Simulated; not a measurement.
`[SiH3]CCS` + SiH₄ → `[SiH3]CC[SiH3]` + H₂S  (formal exchange of groups at a C–S bond)

Gas-phase electronic energies from the program, PBE0-D4/def2-TZVP geometries. CBS: MP2 limit from def2 TZ/QZ plus the TZ coupled-cluster correction, frozen cores. This one scheme is used for every species. One conformer a species, not always the lowest.

| species | CCSD/def2-TZVPP energy (Eh) |
| --- | --- |
| `[SiH3]CCS` | -767.62875 |
| SiH₄ | -291.43180 |
| `[SiH3]CC[SiH3]` | -660.15262 |
| H₂S | -398.92311 |

Question: Work out ΔE.

Answer: ΔE = (-660.15262) + (-398.92311) − (-767.62875) − (-291.43180) = -0.01518 Eh = -9.5 kcal/mol. CCSD(T)/CBS gives -9.3 kcal/mol.

Largest T1 diagnostic among the species: 0.011.

In def2-TZVPP, CCSD(T) changes the Hartree–Fock value by −1.0 kcal/mol (the triples alone add +0.2 kcal/mol) and MP2 changes it by −1.0 kcal/mol.

Wall-clock times of runs on species here: CCSD(T)/def2-TZVPP single point (4 runs), 0.3 s to 2 min each. They ran on 2 to 4 threads of AMD EPYC 7B13 or Arm Neoverse V2 (where recorded). Some shared hosts; development build.
